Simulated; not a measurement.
**Energy profile**

The step: CH₅AlO ([CH3][AlH][OH]) + CH₄ → C₂H₇AlO ([CH3][Al]([CH3])[OH]) + H₂; bonds formed: Al1–C6, H2–H5; bonds broken: Al1–H2, H5–C6 (atoms numbered as in the saddle structure below).

```
atom    x (Å)    y (Å)    z (Å)
 Al1  -0.1790   0.2778   0.5194
  H2   1.0745  -0.5830   1.4077
  C3   0.5303   1.7920  -0.4577
  O4  -1.6181   0.3806   1.4195
  H5   0.7021  -1.1319   0.5859
  C6  -0.0523  -1.4962  -0.6442
  H7  -0.0979   2.0235  -1.3228
  H8   0.5716   2.6894   0.1642
  H9   1.5399   1.5915  -0.8252
 H10  -1.9915  -0.3109   1.9602
 H11  -1.0651  -1.2987  -1.0250
 H12  -0.0661  -2.5370  -0.3092
 H13   0.6514  -1.3971  -1.4727
```

Electronic energies by CCSD(T) at an estimated basis limit (MP2 extrapolated from triple and quadruple zeta, plus CCSD(T) − MP2 in triple zeta), on PBE0-D4/def2-TZVP structures; C2H9AlO, singlet; no counterpoise correction. Computed with an electronic-structure code (basis: def2-TZVPP and def2-QZVPP); correlated methods freeze the cores. Extrapolation: Hartree–Fock as exp(−7.88 √X), correlation as X^−2.97.

Task: Give the profile in eV, counted from the separated reactants. (To be estimated.)

Result: Computed:
| point | eV |
| --- | --- |
| separated: CH5AlO (linked as [CH3][AlH][OH]; Al1, H2, C3, O4, H7, H8, H9, H10; singlet) + CH4 (H5, C6, H11, H12, H13; singlet) | 0.000 |
| start structure | -0.095 |
| saddle | 1.601 |
| end structure | 0.187 |
| separated: C2H7AlO (linked as [CH3][Al]([CH3])[OH]; Al1, C3, O4, C6, H7, H8, H9, H10, H11, H12, H13; singlet) + H2 (H2, H5; singlet) | 0.243 |

No T1 diagnostic of these runs exceeds 0.012.

For scale, one of the runs: CCSD(T)/def2-TZVPP, 261 basis functions, launched by `dft run in.yaml --threads 4 --pin off --events-out ev --progress --plain --max-ram 9574MiB`. The run took 2.3 min on 4 CPU threads of an Arm Neoverse V1 (shared host), with 6.2 GiB of host memory at its peak.
